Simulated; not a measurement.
Question: Charge is removed step by step from the 6s up level of Pt, starting from [Xe] 4f14 5d9 6s(up 1, down 0). All-electron calculation, scalar-relativistic Kohn-Sham, PBE, spin-polarised, spherical densities, point nucleus; open shells are filled with parallel spins first (spin-orbit coupling, left out, can overturn this in heavy ions). Program: a radial shooting solver on a logarithmic mesh with Libxc functionals. At the starting occupation the eigenvalue is -6.087 eV. Estimate the energy to remove one whole electron from this level, the eigenvalue at the end, and how far E(n) bends from a straight line.

Answer: Delta-SCF 9.514 eV; final eigenvalue -13.057 eV; the deviation from the straight line is -0.872 eV at 0.5 electron removed, the largest on the grid computed. Slater's transition state (half an electron removed) gives 9.491 eV. Integrating minus the eigenvalue over the occupation (Janak's theorem) gives 9.518 eV. In this scalar-relativistic scheme the density is built from large components alone, so the theorem holds only approximately. The mean slope of the eigenvalue, de/dn, is 6.97 eV per electron. Ionisation energy of Pt in the NIST Atomic Spectra Database: 8.959 eV (measured).

Cost: 5 timed runs behind this took 0.34 to 0.35 s of wall time each (median 0.35 s), on one thread (processor not recorded).
